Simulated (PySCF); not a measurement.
C2H4BNO2, SMILES OB1C=NCO1. Heavy atoms are numbered as in [OH:1][B:2]1[CH:3]=[N:4][CH2:5][O:6]1. Hydrogens are named by the atom that carries them.

Geometry: B3LYP-D3(BJ)/def2-SVP. This is a generated structure with no PubChem entry under its InChIKey; it may be hypothetical. The values are those of a single conformer.

Computed with PySCF with PBE/def2-TZVP.

ESP charges are fitted to the potential on shells at 1.4 to 2.0 van der Waals radii. Atomic charges (e), one atom of each kind:

| atom | meta-Löwdin | Mulliken | Löwdin | ESP fit | IAO |
|---|---|---|---|---|---|
| O1 (OH) | -0.48 | -0.37 | 0.23 | -0.72 | -0.51 |
| B2 | 0.34 | 0.23 | -0.91 | 0.58 | 0.41 |
| C3 (CH) | -0.10 | -0.16 | -0.14 | 0.20 | -0.14 |
| N4 | -0.22 | -0.16 | 0.14 | -0.54 | -0.25 |
| C5 (CH2) | 0.07 | 0.04 | -0.31 | 0.27 | 0.03 |
| O6 | -0.37 | -0.26 | 0.37 | -0.49 | -0.40 |
| H on O1 | 0.35 | 0.32 | 0.21 | 0.47 | 0.37 |
| H on C3 | 0.13 | 0.12 | 0.14 | 0.05 | 0.16 |
| H on C5 | 0.14 | 0.12 | 0.14 | 0.09 | 0.17 |

Computed Mayer and Wiberg (Löwdin basis) orders of the bonds:
```
bond   Mayer  Wiberg
-----  -----  ------
O1–B2   1.39    2.03
B2–C3   1.06    1.15
C3–N4   1.85    2.14
N4–C5   1.08    1.38
B2–O6   1.23    1.79
C5–O6   1.00    1.34
```
